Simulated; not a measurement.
Results at the PBE0-D4/def2-TZVP geometry: zero-point energy (PBE0-D4/def2-TZVP) 88.1 kJ/mol; LUMO energy (PBE/def2-TZVPP) -2.85 eV; HOMO energy (B3LYP/def2-TZVPP) -6.75 eV.

Each molecule was computed in one conformer, which needn't be the lowest.

Which molecule gave them?
A. `C=NB(F)F`
B. `[OH][AlH][AlH2]`
C. `CC(Cl)BN`
D. `N[SiH](F)[O][SbH2]`

B. The others give `C=NB(F)F`: 107.1, -2.52, -7.75; `N[SiH](F)[O][SbH2]`: 148.8, -2.01, -7.28; `CC(Cl)BN`: 255.4, -1.04, -7.58.

B3LYP here is the variant with VWN-RPA as its local correlation; programs differ in this.

Wall-clock times of runs on species here: PBE0-D4/def2-TZVP vibrational analysis (4 runs), 55 s to 3.2 min each. They ran on 2 to 4 threads of Arm Neoverse V1 or Arm Neoverse V2 (where recorded). Some shared hosts; development build.
